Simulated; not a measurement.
Calculated with an electronic-structure code (gas phase, PBE0-D4/def2-TZVP geometries, no zero-point term in ΔE). CCSD(T)/CBS is the MP2 limit (def2-TZVPP, def2-QZVPP) plus CCSD(T) − MP2 in def2-TZVPP, frozen cores. This one scheme is used for every species, atoms too. Functionals use def2-TZVPP. No spin–orbit coupling; open shells (•) take unrestricted orbitals. Spin–orbit coupling would lower the free atoms: a little for B, C. For As outer-core shells are correlated without core-valence functions, so the limit isn't a true one: a few kJ/mol of doubt a bond, and 10 to 20 or more in all where bonds break to atoms. Scalar relativity is left out up to krypton.

Reaction (atomization): `CB1[CH2][Zn][N](C)[AsH]1` → As• + B• + 3 C• + 9 H• + N• + Zn (atom)

`CB1[CH2][Zn][N](C)[AsH]1`:

```xyz
16

C     0.915    0.956    2.290
B     0.227   -0.023    1.273
C    -1.115   -0.698    1.553
Zn   -1.653   -0.224   -0.312
N    -0.385   -0.456   -1.624
C    -0.245   -0.476   -3.054
As    1.154   -0.251   -0.584
H     1.220    0.396    3.182
H     1.788    1.489    1.909
H     0.190    1.699    2.643
H    -1.674   -0.429    2.445
H    -1.200   -1.770    1.334
H    -1.176   -0.814   -3.519
H     0.547   -1.170   -3.367
H    -0.002    0.506   -3.486
H     1.409    1.267   -0.681
```

(1) What is ΔE at CCSD(T)/CBS? (Best estimate.)

(2) What do these levels give: CAM-B3LYP-D4, ωB97M-V, B2PLYP, HF/def2-SVP, CCSD/def2-SVP, CCSD(T)/def2-SVP? (Best estimate.)

Largest T1 diagnostic among the species: 0.017.

Results:

(1) Computed: +57.59 eV.

(2) The program gave: CAM-B3LYP-D4 57.99, ωB97M-V 57.85, B2PLYP 57.09, HF/def2-SVP 41.48, CCSD/def2-SVP 53.69, CCSD(T)/def2-SVP 54.43 eV.

From r2SCAN to r2SCAN0 (25 % exact exchange), in def2-TZVPP and without D4, ΔE moves by −0.91 eV: exact exchange takes away binding that semilocal exchange gives to molecules. At CCSD(T), def2-SVP lies −3.15 eV from the extrapolated value and def2-TZVPP −1.42 eV: correlation converges slowly with the basis, and small sets miss more of it in the bonded molecule than in its fragments.

For atomizations the MP2-based limit and the directly extrapolated one differ by several kJ/mol either way, and by 10 to 25 for some Ge, Se and Sn compounds, so smaller differences from it don't rank the levels.

Wall-clock times of runs on species here (16 atoms): PBE0-D4/def2-TZVPP single point, 17 s; CAM-B3LYP-D4/def2-TZVPP single point, 18 s; B97M-V/def2-TZVPP single point, 18 s; wB97M-V/def2-TZVPP single point, 30 s; PBE0-D4/def2-TZVP relaxation, 2.4 min; PBE0-D4/def2-TZVP vibrational analysis, 4.4 min. They ran on one NVIDIA H100 GPU, with 2 threads of AMD EPYC 7R13. The hosts and some GPUs were shared, and the program was a development build.
